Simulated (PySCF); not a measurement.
Here is a job for PySCF.
```python
from pyscf import gto, scf, cc

mol = gto.M(
    atom='''
N     0.008309    0.144208    0.036009
H    -0.839007   -0.456926   -0.130591
H     0.780846   -0.552533   -0.121471
''',
    basis='def2-sv(p)',
    charge=-1,
    spin=0,
    verbose=3,
)

mf = scf.RHF(mol)
mf.kernel()

mycc = cc.CCSD(mf, frozen=2)
mycc.kernel()
et = mycc.ccsd_t()
print('E(CCSD(T)) = %.10f' % (mycc.e_tot + et))
```

Task: What does this run give for the nuclear repulsion energy, number of basis functions, MP2 correlation energy?

Result: 
| Quantity | Result |
|---|---|
| nuclear repulsion energy | 7.3673 Eh |
| number of basis functions | 18 |
| MP2 correlation energy | -0.1141 Eh |
